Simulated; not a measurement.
# Si29H35-F (charge 0, multiplicity 1)

These are CAM-B3LYP-D3(BJ)/def2-SVP // PBE-D3(BJ)/def2-SVP run with values and carry that method's errors.

- HOMO: -8.27 eV
- dipole moment: 0.316 e·Å
- LUMO: -0.80 eV
- HOMO–LUMO gap: 7.46 eV
- total energy: -8514.0764 Ha
- cost: around 12 core-minutes (rough)

```xyz
65

F     -3.6426    -3.6500     0.9889
Si    -2.7058    -2.7107    -0.0103
Si    -4.0834    -1.4686    -1.4710
Si    -2.7158    -0.0031    -2.7229
Si    -1.4677    -1.4686    -4.0868
Si     0.0004    -2.7151    -2.7243
Si    -1.4630    -4.0854    -1.4730
Si     1.3632    -1.3572    -1.3607
Si     2.7243     0.0051    -2.7229
Si     4.0829     1.4753    -1.4723
Si     2.7209     2.7245    -0.0042
Si     1.4698     4.0843    -1.4728
Si     0.0027     2.7230    -2.7242
Si     1.4737     1.4738    -4.0831
Si    -1.3584     1.3617    -1.3610
Si    -2.7238     2.7195     0.0015
Si    -1.4739     4.0804     1.4698
Si    -0.0056     2.7195     2.7196
Si    -1.4733     1.4681     4.0802
Si    -2.7239    -0.0007     2.7206
Si    -4.0836     1.4678     1.4697
Si    -1.3504    -1.3516     1.3594
Si     0.0017    -2.7215     2.7230
Si     1.4717    -1.4707     4.0810
Si     2.7207    -0.0023     2.7189
Si     4.0818    -1.4701     1.4687
Si     2.7207    -2.7222     0.0024
Si     1.4695    -4.0815     1.4716
Si     1.3599     1.3613     1.3574
Si     0.0045     0.0045    -0.0068
H     -4.7087    -2.4404    -2.4441
H     -5.1913    -0.7489    -0.7543
H     -3.5916     0.8773    -3.5847
H     -2.4403    -2.4425    -4.7101
H     -0.7522    -0.7512    -5.1970
H      0.8822    -3.5888    -3.5867
H     -2.4351    -4.7102    -2.4462
H     -0.7422    -5.1937    -0.7581
H      3.5909    -0.8817    -3.5876
H      5.1986     0.7633    -0.7591
H      4.7022     2.4494    -2.4476
H      3.5854     3.5905     0.8836
H      0.7549     5.1981    -0.7597
H      2.4431     4.7060    -2.4473
H     -0.8849     3.5881    -3.5895
H      0.7622     0.7609    -5.1992
H      2.4479     2.4491    -4.7022
H     -3.5886     3.5833    -0.8881
H     -2.4480     4.7009     2.4442
H     -0.7608     5.1952     0.7565
H      0.8814     3.5854     3.5851
H     -2.4454     2.4435     4.7025
H     -0.7582     0.7541     5.1932
H     -3.5835    -0.8943     3.5835
H     -5.1976     0.7549     0.7549
H     -4.7052     2.4420     2.4434
H     -0.8911    -3.5811     3.5867
H      0.7598    -0.7563     5.1958
H      2.4483    -2.4431     4.7009
H      3.5864     0.8860     3.5832
H      4.7047    -2.4427     2.4432
H      5.1948    -0.7563     0.7532
H      3.5846    -3.5874    -0.8867
H      0.7557    -5.1950     0.7570
H      2.4441    -4.7036     2.4445
```
Charge 0, spin multiplicity 1.
